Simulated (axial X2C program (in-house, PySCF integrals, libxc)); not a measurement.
AtBr: cheaper levels and CCSD(T), 2c

Calculated with an in-house all-electron X2C program for linear molecules (integrals from PySCF). Two-component (2c) means X2C with spin–orbit coupling and atomic mean-field two-electron Coulomb and Gaunt terms. Basis: At dyall-cv3z [12s14p10d5f1g], Br dyall-cv3z [8s9p6d4f1g] (cores contracted in-house); Gaussian nuclei, density fitting, unrestricted open shells. Masses: At 209.987 u, Br 78.918 u.

State: Ω = 0 (closed shell); fragments At + Br.

```tsv
level	Re (Å)	ωe (cm⁻¹)	De (eV)
PBE0	2.621	216.9	1.67
HF	2.622	225.1	0.105
MP2	2.619	223.6	1.47
CCSD	2.637	215.1	1.25
TPSSh	2.637	209.7	1.82
```

Correlated methods: 14 electrons correlated (number of frozen shells: At 5 s, 4 p, 3 d, 1 f; Br 3 s, 2 p, 1 d), 246 virtual spin orbitals or spinors in MP2, 90 natural virtuals in coupled cluster.

CCSD(T), same Hamiltonian and basis:

Re = 2.646 Å, ωe = 209.3 cm⁻¹, De = 1.37 eV; T1 = 0.010 (Lee–Taylor normalisation).

(1) Give the differences from CCSD(T) in the columns below.

The state is a single determinant with fixed occupations, the lowest that a limited PBE0 search found. Closed shells are restricted here (equal orbitals for both partners); the stretched side of such a curve lies too high. Dissociation energies refer to the lowest single-determinant-based atoms at the same level and basis. CCSD and (T) use frozen natural virtuals with an MP2 correction for the truncation; (T) itself is uncorrected, so its De runs slightly low. The functionals have no current-density term, which raises determinants with orbital currents, atoms included. With the outer-core shells frozen, correlated bond lengths of heavy atoms tend to come out a few hundredths of an ångström too long.

## Answers

(1) 

| level | ΔRe (Å) | Δωe (cm⁻¹) | ΔDe (eV) |
| --- | --- | --- | --- |
| PBE0 | -0.025 | 7.6 | 0.30 |
| HF | -0.024 | 15.8 | -1.26 |
| MP2 | -0.027 | 14.3 | 0.10 |
| CCSD | -0.009 | 5.8 | -0.12 |
| TPSSh | -0.009 | 0.4 | 0.45 |

Time and hardware: 5 timed runs behind this (inputs of 2 atoms) needed 11 to 48 s of wall time each (median 14 s), on one thread of Arm Neoverse V1. The hosts were shared with other jobs.
